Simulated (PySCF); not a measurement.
Adding and removing an electron: GeAt

UHF-MP2; PySCF, scalar-relativistic core potentials, basis sets Ge def2-SVP, At def2-SVP with ECP60. Neutral (UHF): doublet (π ↑), Re = 2.638 Å, ωe = 216 cm⁻¹, De = 2.51 eV.

GeAt⁺ (RHF): singlet (closed shell), Re = 2.498 Å, ωe = 277 cm⁻¹. The energies at the minima are -2336.76319 hartree for GeAt and -2336.51265 for GeAt⁺.

(1) Work out the adiabatic ionisation energy, without and with harmonic zero-point energies (1 hartree = 27.2114 eV, 1 eV = 8065.5 cm⁻¹), and the change of the bond length.

Correlated steps freeze 13 core orbitals. Correlated levels converge slowly with the basis: in double zeta they bind strong bonds too weakly, by up to about 1 eV, and carry superposition errors of some tenths. Spin–orbit coupling is left out, which matters for elements this heavy, above all for dissociation energies. States were picked by a PBE0 search and need not be the measured ground states.

Neutral and ion stand on different kinds of reference determinant, which adds to the error of the difference.

## Answers

(1) At MP2: 0.25054 hartree = 6.818 eV between the minima; the zero-point term (277.0 − 216.0)/2 cm⁻¹ = +0.004 eV makes it 6.821 eV. Re changes by -14.0 pm against the neutral. The electron leaves a π orbital, and the shorter bond of the ion fits an antibonding orbital, or a change in how ionic the bond is.
